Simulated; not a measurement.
Species: the xenon ion Xe4+. Configuration: [Kr] 4d10 5s2 5p2. Calculated with a radial shooting solver on a logarithmic mesh with Libxc functionals: Dirac Kohn-Sham, exchange-only LDA, spin-unpolarised, spherical densities, finite nucleus; open shells fill j = l - 1/2 first; Fermi nuclear charge, rms radius 4.7859 fm.

Unscreened Slater integrals over Kohn-Sham orbitals (eV). Large and small components are both included. Empty in this configuration: 5p3/2.

integral,value
"F0(5p1/2,5p1/2)",12.844
"F0(5p1/2,5s1/2)",13.485
"G1(5p1/2,5s1/2)",9.2426
"F0(5p1/2,4d5/2)",15.828
"G3(5p1/2,4d5/2)",1.4972
"F0(5p1/2,4d3/2)",15.855
"G1(5p1/2,4d3/2)",1.5513
"F0(5p1/2,5p3/2)",12.628
"G2(5p1/2,5p3/2)",6.8523
"F0(5s1/2,5s1/2)",14.267
"F0(5s1/2,4d5/2)",17.289
"G2(5s1/2,4d5/2)",2.1945
"F0(5s1/2,4d3/2)",17.323
"G2(5s1/2,4d3/2)",2.1261
"F0(5s1/2,5p3/2)",13.224
"G1(5s1/2,5p3/2)",8.8335
"F0(4d5/2,4d5/2)",28.000
"F2(4d5/2,4d5/2)",14.192
"F4(4d5/2,4d5/2)",9.4375
"F0(4d5/2,4d3/2)",28.170
"F2(4d5/2,4d3/2)",14.272
"G2(4d5/2,4d3/2)",14.256
"G4(4d5/2,4d3/2)",9.4814
"F0(4d5/2,5p3/2)",15.378
"F2(4d5/2,5p3/2)",4.5632
"G1(4d5/2,5p3/2)",1.4135
"G3(4d5/2,5p3/2)",1.3500
"F0(4d3/2,4d3/2)",28.343
"F2(4d3/2,4d3/2)",14.357
"F0(4d3/2,5p3/2)",15.403
"F2(4d3/2,5p3/2)",4.5129
"G1(4d3/2,5p3/2)",1.3728
"G3(4d3/2,5p3/2)",1.3184
"F0(5p3/2,5p3/2)",12.427
"F2(5p3/2,5p3/2)",6.7761

The run behind this took 0.11 s on one thread (processor not recorded).
